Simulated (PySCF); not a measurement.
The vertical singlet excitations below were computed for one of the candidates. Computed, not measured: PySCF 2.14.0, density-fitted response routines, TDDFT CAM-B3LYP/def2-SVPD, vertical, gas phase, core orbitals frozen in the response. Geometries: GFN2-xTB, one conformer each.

| state | ν̃ (cm⁻¹) | f | main configurations (H = HOMO, L = LUMO) |
| --- | --- | --- | --- |
| S1 | 51120 | 0.0004 | H-2→L+2 (78%), H→L+2 (18%) |
| S2 | 58540 | 0.032 | H→L (58%), H→L+3 (18%), H→L+1 (15%) |
| S3 | 59490 | 0.478 | H→L+1 (63%), H→L (26%) |
| S4 | 60760 | 0.0033 | H-2→L (23%), H-2→L+3 (20%), H→L+3 (19%) |
| S5 | 61640 | 0.025 | H-1→L (42%), H-1→L+3 (29%), H-1→L+1 (24%) |
| S6 | 62750 | 0.179 | H-1→L+2 (70%), H-2→L+1 (9%) |
| S7 | 63720 | 0.0049 | H-1→L+1 (55%), H-1→L (34%) |
| S8 | 65710 | 0.014 | H→L+2 (40%), H→L+4 (20%), H-3→L+1 (9%) |

Question: Which candidate is it?
A. `C/C=C(\C)C(N)=O`
B. `[H]/N=C/OCC(=C)C`
C. `O=C1CCCCN1`
D. `CN1CCCC1=O`

Answer: B. Its S1, at 6.34 eV, is the highest among the candidates; the nearest of the others has S1 at 5.90 eV. S1 is HOMO-2→LUMO+2 (78%), HOMO→LUMO+2 (18%). Löwdin shares by element: HOMO carbon 71% or more, nitrogen 7% (atoms not listed hold the other 22%); LUMO carbon 54% or more (atoms not listed hold the other 46%). At the same level the other candidates give, for their lowest levels:
- `CN1CCCC1=O`: 5.90 eV (f 0.001); 6.50 eV (f 0.024); 7.02 eV (f 0.010); 7.19 eV (f 0.252); 7.47 eV (f 0.009); T1 5.34 eV; HOMO -8.35, LUMO 1.11 eV
- `C/C=C(\C)C(N)=O`: 5.14 eV (f 0.005); 6.20 eV (f 0.261); 6.59 eV (f 0.128); 6.86 eV (f 0.002); 7.23 eV (f 0.018); T1 3.90 eV; HOMO -8.65, LUMO 0.40 eV
- `O=C1CCCCN1`: 5.62 eV (f 0.001); 6.67 eV (f 0.028); 7.00 eV (f 0.069); 7.20 eV (f 0.091); 7.87 eV (f 0.004); T1 5.18 eV; HOMO -8.57, LUMO 1.04 eV

The values belong to the conformer `[H]/[N:7]=[CH:6]/[O:5][CH2:4][C:2](=[CH2:1])[CH3:3]`: C1–C2–C4–O5 -120°, C2–C4–O5–C6 -179°, C4–O5–C6–N7 1°.
Triplets come from the Tamm–Dancoff approximation.

Cost: 4 timed runs behind this (TDDFT CAM-B3LYP/def2-SVPD; inputs of 16 atoms) took 38 to 80 s of wall time each, on one thread (processor not recorded).
